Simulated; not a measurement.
A nudged elastic band was laid between two geometries of C3H9BFOP (16 atoms, charge 0, multiplicity 1).

All numbers below come from RKS B3LYP/STO-3G.

```
movable images  : 5
climbing image  : yes
spring          : 5.0 eV/Å²
optimiser       : quadratic models (default)
start path      : IDPP
force threshold : 0.05 eV/Å
iteration limit : 60
end points      : relaxed
```

Image 0:

```xyz
16
Properties=species:S:1:pos:R:3
C 0.071 -1.725 -0.433
C -0.016 -0.277 0.148
C 1.434 0.371 0.158
O 2.430 -0.445 0.863
B -1.031 0.674 -0.664
F -1.275 0.387 -1.929
P -1.706 2.288 0.109
H -0.863 -2.280 -0.254
H 0.254 -1.700 -1.518
H 0.901 -2.273 0.042
H -0.330 -0.346 1.207
H 1.811 0.460 -0.882
H 1.371 1.401 0.584
H 2.043 -0.462 1.816
H -2.143 1.680 1.299
H -2.974 2.226 -0.500
```

Image 6:

```xyz
16
Properties=species:S:1:pos:R:3
C 0.024 -1.611 -0.199
C -0.262 -0.261 0.537
C 1.100 0.533 0.714
O 2.152 -0.255 1.370
B -1.363 0.657 -0.200
F -2.303 1.206 0.549
P -1.413 0.865 -2.099
H -0.859 -2.269 -0.177
H 0.298 -1.438 -1.251
H 0.863 -2.131 0.290
H -0.616 -0.502 1.559
H 1.509 0.798 -0.282
H 0.902 1.484 1.263
H 1.726 -0.439 2.289
H -0.034 1.108 -2.235
H -1.748 2.233 -2.082
```

**Question.** Which bonds break or form, and what moves?

**Answer.** No bond is made or broken. The dihedral C3–C2–B5–F6 goes from 97 to -102°.

**Question.** What energy profile does the band end with?

**Answer.** It converged. The highest image is number 3 of 0 to 6, 0.053 eV above the first end and 0.032 eV above the last; the last end lies 0.020 eV above the first. A vibrational analysis at the climbing image gives no mode beyond 40i cm⁻¹: the surface is too flat there to confirm a saddle point. Limits of this set-up: minimal basis.

```csv
image,path coordinate (Å),energy (eV),dihedral C3–C2–B5–F6 (°)
0,0.00,0.000,97
1,1.17,0.012,125
2,2.33,0.043,152
3,3.50,0.053,178
4,4.70,0.044,-156
5,5.89,0.034,-130
6,7.08,0.020,-102
```

**Question.** What is the geometry of the highest image?

**Answer.** 
```xyz
16
Properties=species:S:1:pos:R:3
C 0.331 -1.659 -0.658
C -0.174 -0.444 0.198
C 1.064 0.372 0.733
O 2.057 -0.456 1.432
B -1.255 0.419 -0.635
F -2.281 -0.246 -1.136
P -1.029 2.269 -1.061
H -0.501 -2.335 -0.909
H 0.794 -1.316 -1.596
H 1.090 -2.224 -0.093
H -0.689 -0.870 1.084
H 1.607 0.827 -0.121
H 0.702 1.205 1.381
H 1.498 -0.827 2.212
H -0.837 2.681 0.271
H -2.401 2.583 -1.058
```

The run took 3 min on 1 CPU thread of a shared host.
